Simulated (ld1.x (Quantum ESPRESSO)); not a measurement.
PBE PAW dataset for tungsten (W), scalar-relativistic all-electron reference.

```
Element                 : W
Generator               : ld1.x (Quantum ESPRESSO) 7.5
Type                    : PAW
Functional              : PBE
Relativity              : scalar-relativistic
Frozen core             : [Kr] 4d10 4f14
Valence charge          : 14
Reference configuration : 5s2 5p6 5d5 6s1 6p0
Partial waves           : 5s (bound): rcut 1.95, rcutus 2.15 bohr; 6s (bound): rcut 1.95, rcutus 2.15 bohr; 5p (bound): rcut 1.75, rcutus 2.05 bohr; 6p (bound, empty): rcut 1.75, rcutus 2.05 bohr; 5d (bound): rcut 1.40, rcutus 1.65 bohr; 5d channel at 1.25 Ry: rcut 1.40, rcutus 1.65 bohr
Local potential         : all-electron potential smoothed inside 1.30 bohr (lloc = -1)
Core correction         : Bessel-smoothed model core, default radius (core density twice the valence density)
Augmentation charge     : BESSEL, radius 1.05 bohr
```

Task: Does the generator finish with these settings?

Result: Yes, a potential is produced and its reference levels are reproduced.

Task: Is the overlap operator S = 1 + Σ q|β⟩⟨β| positive definite (Bessel basis up to 400 Ry)?

Result: No: its lowest eigenvalue is -0.198, in the p channel, so the generalised eigenproblem breaks down once the basis is large enough.

Test run stopped at test 1 of 7 (negative rho).

The ghost test of this file was not conclusive. Its overlap operator is not positive definite in a basis up to 400 Ry (lowest eigenvalue s -0.03, p -0.20), so the file is unfit for use: the generalised eigenproblem breaks down once the basis is large enough, and its test numbers describe a broken file.

Timing: the run behind this took 3.6 s (wall time) on one thread (processor not recorded).
